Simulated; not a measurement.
One change: `[SiH3]OBC=S` becomes `OBC=S`.

PBE0-D4/def2-TZVP geometries, multiplicity 1. Each molecule was computed in one conformer, which needn't be the lowest.

| property | `[SiH3]OBC=S` |
| --- | --- |
| LUMO energy (PBE/def2-TZVPP) / eV | -4.03 |
| size of the dipole moment (PBE/def2-TZVPP) / D | 2.33 |
| HOMO energy (ωB97M-V/def2-TZVPP) / eV | -8.70 |
| HOMO–LUMO gap (PBE0/def2-TZVPP) / eV | 3.35 |
| LUMO energy (B3LYP/def2-TZVPP) / eV | -3.30 |
| size of the dipole moment (ωB97M-V/def2-TZVPP) / D | 2.24 |

Q: What does the change do to each property? (An estimate is asked.)

A: Computed: 
| property | `OBC=S` | shift |
| --- | --- | --- |
| LUMO energy (PBE/def2-TZVPP) / eV | -3.95 | 0.08 |
| size of the dipole moment (PBE/def2-TZVPP) / D | 2.53 | 0.20 |
| HOMO energy (ωB97M-V/def2-TZVPP) / eV | -8.66 | 0.04 |
| HOMO–LUMO gap (PBE0/def2-TZVPP) / eV | 3.40 | 0.05 |
| LUMO energy (B3LYP/def2-TZVPP) / eV | -3.22 | 0.08 |
| size of the dipole moment (ωB97M-V/def2-TZVPP) / D | 2.49 | 0.25 |

The zero-point energy changes by -39.3 kJ/mol with -9 modes. Dipoles are sizes alone; their direction can turn.

B3LYP here is the variant with VWN-RPA as its local correlation; programs differ in this.

Wall-clock times of runs on species here (7 to 10 atoms): PBE0-D4/def2-TZVPP single point (2 runs), 1.5 to 2.7 s each; PBE0-D4/def2-TZVP relaxation (2 runs), 81 s to 1.7 min each. They ran on 2 to 4 threads of Arm Neoverse V1 or Intel Xeon 6975P-C. The hosts were shared, so the times are rough. The program was a development build.
